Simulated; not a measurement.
Reactions of C₃H₇AlO, SMILES `O[C]1([AlH2])CC1`.

Program: an electronic-structure code. Geometries: PBE0-D4/def2-TZVP. ΔE: electronic, gas phase. CBS: MP2 limit from def2 TZ/QZ plus the TZ coupled-cluster correction, frozen cores. This one scheme is used for every species. Elements past krypton have def2 core potentials. For Se, Te outer-core shells are correlated without core-valence functions, which leaves a few kJ/mol of doubt a bond. Scalar relativity is left out up to krypton. One conformer a species, not always the lowest. Close contacts that the SMILES don't draw, and that count in the energies: Al···F 1.99 Å in `[F][Al]([F])[S][AlH2]`.

| reaction | CCSD(T)/CBS(def2) (eV) |
| --- | --- |
| `O[C]1([AlH2])CC1` + `[F][Al]([F])[SH]` → `[F][Al]([F])[S][AlH2]` + `OC1CC1` | -1.64 |
| `O[C]1([AlH2])CC1` + `OC[SiH2][SiH3]` → `[AlH2][O]C[SiH2][SiH3]` + `OC1CC1` | ? |
| `O[C]1([AlH2])CC1` + `CB[TeH]` → `CB[Te][AlH2]` + `OC1CC1` | -1.24 |
| `O[C]1([AlH2])CC1` + `CC(C)(C)O` → `CC(C)(C)[O][AlH2]` + `OC1CC1` | -1.52 |
| `O[C]1([AlH2])CC1` + `NCN` → `NC[NH][AlH2]` + `OC1CC1` | -1.13 |
| `O[C]1([AlH2])CC1` + NH₃ → `[NH2][AlH2]` + `OC1CC1` | -1.12 |
| `O[C]1([AlH2])CC1` + H₂Se → `OC1([SeH])CC1` + `[AlH3]` | ? |

(1) Fill in the missing values. (Estimate.)

Largest T1 diagnostic: 0.014, for `[AlH2][O]C[SiH2][SiH3]`.

Answers

(1) The program gave: `O[C]1([AlH2])CC1` + `OC[SiH2][SiH3]` → `[AlH2][O]C[SiH2][SiH3]` + `OC1CC1`: -1.56 eV; `O[C]1([AlH2])CC1` + H₂Se → `OC1([SeH])CC1` + `[AlH3]`: +0.27 eV.

Wall-clock times of runs on species here (3 to 17 atoms): PBE0-D4/def2-TZVP relaxation (17 runs), 1.1 s to 2.8 min each on 2 to 4 threads, plus one NVIDIA H100 GPU for one of the runs; PBE0-D4/def2-TZVP vibrational analysis (11 runs), 4.5 s to 3.2 min each on 2 to 4 threads. They ran on various AMD EPYC, Arm Neoverse and Intel Xeon processors (where recorded). Some hosts and some GPUs were shared, and the program was a development build.
